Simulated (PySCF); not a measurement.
PySCF input (M06-2X/def2-TZVPD):

```python
from pyscf import gto, scf, dft

mol = gto.M(
    atom='''
    C    -1.91608611    0.12897384   -0.02406549
    C    -0.50380251    0.39037886    0.45132899
    C     0.44953672   -0.23011568   -0.25094355
    C     1.93122570   -0.12686495    0.02827151
    H    -1.99758564   -0.55324551   -0.90801092
    H    -2.42411750    1.06593423   -0.29487500
    H    -2.53012608   -0.30912531    0.77615479
    H     0.21165144   -0.88898661   -1.12039148
    H     2.08760298    0.53074106    0.88802795
    H     2.49710396    0.28338008   -0.82412359
    H     2.39022800   -1.10293036    0.25566948
    ''',
    basis='def2-tzvpd',
    charge=-1,
    spin=0,
    verbose=4,
)

mf = dft.RKS(mol, xc='m062x').density_fit(auxbasis='def2-universal-jkfit')
mf.grids.level = 4
mf.conv_tol = 1e-9
mf.max_cycle = 100
mf.max_memory = 1500
mf.kernel()
if not mf.converged:
    mf = mf.newton()
    mf.kernel(mf.make_rdm1())
mf.analyze()
```

Output:

```
PySCF version 2.14.0

[INPUT] verbose = 4
[INPUT] num. atoms = 11
[INPUT] num. electrons = 32
[INPUT] charge = -1
[INPUT] spin (= nelec alpha-beta = 2S) = 0
[INPUT] symmetry False subgroup None
[INPUT] Mole.unit = angstrom
[INPUT] Symbol           X                Y                Z      unit          X                Y                Z       unit  Magmom
[INPUT]  1 C     -1.916086110000   0.128973840000  -0.024065490000 AA   -3.620877978983   0.243725234833  -0.045477185153 Bohr   0.0
[INPUT]  2 C     -0.503802510000   0.390378860000   0.451328990000 AA   -0.952048764768   0.737709130220   0.852888183177 Bohr   0.0
[INPUT]  3 C      0.449536720000  -0.230115680000  -0.250943550000 AA    0.849501283735  -0.434855612168  -0.474214582226 Bohr   0.0
[INPUT]  4 C      1.931225700000  -0.126864950000   0.028271510000 AA    3.649487657721  -0.239740010307   0.053425411028 Bohr   0.0
[INPUT]  5 H     -1.997585640000  -0.553245510000  -0.908010920000 AA   -3.774889769964  -1.045482493545  -1.715891956914 Bohr   0.0
[INPUT]  6 H     -2.424117500000   1.065934230000  -0.294875000000 AA   -4.580918168765   2.014323761499  -0.557232990981 Bohr   0.0
[INPUT]  7 H     -2.530126080000  -0.309125310000   0.776154790000 AA   -4.781245351819  -0.584162174071   1.466719983369 Bohr   0.0
[INPUT]  8 H      0.211651440000  -0.888986610000  -1.120391480000 AA    0.399963255470  -1.679941221306  -2.117233049496 Bohr   0.0
[INPUT]  9 H      2.087602980000   0.530741060000   0.888027950000 AA    3.944997889026   1.002955246461   1.678129616459 Bohr   0.0
[INPUT] 10 H      2.497103960000   0.283380080000  -0.824123590000 AA    4.718842588967   0.535510740357  -1.557367877893 Bohr   0.0
[INPUT] 11 H      2.390228000000  -1.102930360000   0.255669480000 AA    4.516876295267  -2.084236314868   0.483145295610 Bohr   0.0

nuclear repulsion = 107.54184994127
number of shells = 87
number of NR pGTOs = 285
number of NR cGTOs = 211
basis = def2-tzvpd
ecp = {}

******** <class 'pyscf.df.df_jk.DFRKS'> ********
method = DFRKS
initial guess = minao
damping factor = 0
level_shift factor = 0
DIIS = <class 'pyscf.scf.diis.CDIIS'>
diis_start_cycle = 1
diis_space = 8
diis_damp = 0
SCF conv_tol = 1e-09
SCF conv_tol_grad = None
SCF max_cycles = 100
direct_scf = False
XC library pyscf.dft.libxc version 7.1.2
    S. Lehtola, C. Steigemann, M. J. T. Oliveira, and M. A. L. Marques,  SoftwareX 7, 1–5 (2018)
XC functionals = m062x
    Y. Zhao and D. G. Truhlar,  Theor. Chem. Acc. 120, 215 (2008)
    Y. Zhao and D. G. Truhlar,  Theor. Chem. Acc. 120, 215 (2008)
radial grids:
    Treutler-Ahlrichs [JCP 102, 346 (1995); DOI:10.1063/1.469408] (M4) radial grids

becke partition: Becke, JCP 88, 2547 (1988); DOI:10.1063/1.454033
pruning grids: <function nwchem_prune>
grids dens level: 4
symmetrized grids: False
atomic radii adjust function: <function treutler_atomic_radii_adjust>
small_rho_cutoff = 0
Set gradient conv threshold to 3.16228e-05
Initial guess from minao.
tot grids = 224392
******** <class 'pyscf.df.df.DF'> ********
[...]
cycle= 11 E= -156.536466883582  delta_E= -8.97e-10  |g|= 9.03e-06  |ddm|= 0.00187
  HOMO = -0.0140858536349242  LUMO = 0.162805935256264  gap/eV = 4.81347
Extra cycle  E= -156.536466883636  delta_E= -5.41e-11  |g|= 6.31e-06  |ddm|= 0.000436
converged SCF energy = -156.536466883636
**** SCF Summaries ****
Total Energy =                        -156.536466883635910
Nuclear Repulsion Energy =             107.541849941270399
One-electron Energy =                 -428.298500435289839
Two-electron Energy =                  164.220183610383543
Two-electron Coulomb Energy =          188.582238860204967
DFT Exchange-Correlation Energy =      -24.362055249821424
HOMO-LUMO gap [eV] =                     4.813470751286475
**** MO energy ****
MO #1   energy= -10.3455762341171  occ= 2
MO #2   energy= -10.3334571302627  occ= 2
MO #3   energy= -10.3080402839451  occ= 2
MO #4   energy= -10.28097170957    occ= 2
MO #5   energy= -0.670874963667909 occ= 2
MO #6   energy= -0.615731360527953 occ= 2
MO #7   energy= -0.514285242261618 occ= 2
MO #8   energy= -0.369272407417913 occ= 2
MO #9   energy= -0.306935570312557 occ= 2
MO #10  energy= -0.292496147461231 occ= 2
MO #11  energy= -0.279725747090087 occ= 2
MO #12  energy= -0.272374998604209 occ= 2
MO #13  energy= -0.224387195544015 occ= 2
MO #14  energy= -0.190740023549978 occ= 2
MO #15  energy= -0.0736042029167407 occ= 2
MO #16  energy= -0.0140858536349242 occ= 2
MO #17  energy= 0.162805935256264  occ= 0
MO #18  energy= 0.171104936324597  occ= 0
MO #19  energy= 0.19140652846864   occ= 0
MO #20  energy= 0.214847844363433  occ= 0
MO #21  energy= 0.233126477520158  occ= 0
MO #22  energy= 0.244426202464468  occ= 0
MO #23  energy= 0.25377698592869   occ= 0
MO #24  energy= 0.266644046520917  occ= 0
MO #25  energy= 0.270314716026374  occ= 0
MO #26  energy= 0.275905374199222  occ= 0
MO #27  energy= 0.293054986446337  occ= 0
MO #28  energy= 0.307160477156374  occ= 0
MO #29  energy= 0.310272247648941  occ= 0
MO #30  energy= 0.317618417117701  occ= 0
MO #31  energy= 0.337638834127056  occ= 0
MO #32  energy= 0.350797322090777  occ= 0
MO #33  energy= 0.35657821972032   occ= 0
MO #34  energy= 0.370494414607526  occ= 0
MO #35  energy= 0.380556391487914  occ= 0
MO #36  energy= 0.39422011995547   occ= 0
MO #37  energy= 0.396149656369041  occ= 0
MO #38  energy= 0.399679649091138  occ= 0
MO #39  energy= 0.40747736664433   occ= 0
MO #40  energy= 0.417091859207891  occ= 0
MO #41  energy= 0.423119752067818  occ= 0
MO #42  energy= 0.437873219213243  occ= 0
MO #43  energy= 0.445108832916554  occ= 0
MO #44  energy= 0.450207667723614  occ= 0
MO #45  energy= 0.455453059578101  occ= 0
MO #46  energy= 0.465778199285896  occ= 0
MO #47  energy= 0.474228216334251  occ= 0
MO #48  energy= 0.483071846771023  occ= 0
MO #49  energy= 0.484009954433297  occ= 0
MO #50  energy= 0.487001507836124  occ= 0
MO #51  energy= 0.499202748026388  occ= 0
MO #52  energy= 0.50237385886692   occ= 0
MO #53  energy= 0.508926847418698  occ= 0
MO #54  energy= 0.525348506867962  occ= 0
MO #55  energy= 0.525693442956487  occ= 0
MO #56  energy= 0.54304718129201   occ= 0
MO #57  energy= 0.562449364254222  occ= 0
MO #58  energy= 0.563797069687139  occ= 0
MO #59  energy= 0.574555743010321  occ= 0
MO #60  energy= 0.590869015917201  occ= 0
MO #61  energy= 0.592994671183477  occ= 0
MO #62  energy= 0.594294450591298  occ= 0
MO #63  energy= 0.611675167633135  occ= 0
MO #64  energy= 0.613049449544375  occ= 0
MO #65  energy= 0.63195987690688   occ= 0
MO #66  energy= 0.643906695635903  occ= 0
MO #67  energy= 0.646047600529586  occ= 0
MO #68  energy= 0.665788891816063  occ= 0
MO #69  energy= 0.66606575179925   occ= 0
MO #70  energy= 0.666754186035341  occ= 0
MO #71  energy= 0.678565878554268  occ= 0
MO #72  energy= 0.707258269835926  occ= 0
MO #73  energy= 0.737435914976606  occ= 0
MO #74  energy= 0.742982229274886  occ= 0
MO #75  energy= 0.79347653528126   occ= 0
MO #76  energy= 0.796431027551907  occ= 0
MO #77  energy= 0.802697664265751  occ= 0
MO #78  energy= 0.824741196233418  occ= 0
MO #79  energy= 0.83160242561681   occ= 0
MO #80  energy= 0.854943682141642  occ= 0
MO #81  energy= 0.856259551813046  occ= 0
MO #82  energy= 0.867964110486413  occ= 0
MO #83  energy= 0.871565794983519  occ= 0
MO #84  energy= 0.884672933005949  occ= 0
MO #85  energy= 0.894853725008677  occ= 0
MO #86  energy= 0.914112143607997  occ= 0
MO #87  energy= 0.920912142851451  occ= 0
MO #88  energy= 0.926015994402409  occ= 0
MO #89  energy= 0.929565821703091  occ= 0
MO #90  energy= 0.934564696629699  occ= 0
MO #91  energy= 0.954334346913695  occ= 0
MO #92  energy= 0.989993462044275  occ= 0
MO #93  energy= 1.02466963438196   occ= 0
MO #94  energy= 1.02813599507962   occ= 0
MO #95  energy= 1.05150965392216   occ= 0
MO #96  energy= 1.10659488569702   occ= 0
MO #97  energy= 1.12336407617625   occ= 0
MO #98  energy= 1.16448773498893   occ= 0
MO #99  energy= 1.18146416552584   occ= 0
MO #100 energy= 1.22513716598945   occ= 0
MO #101 energy= 1.2470778145545    occ= 0
MO #102 energy= 1.33199802967268   occ= 0
MO #103 energy= 1.35153681677769   occ= 0
MO #104 energy= 1.35326039013032   occ= 0
MO #105 energy= 1.40553310987211   occ= 0
MO #106 energy= 1.44281940569699   occ= 0
MO #107 energy= 1.44332054804373   occ= 0
[...]
```

It need not be the lowest isomer of its formula. Whether it binds its extra electron was not tested at this geometry.
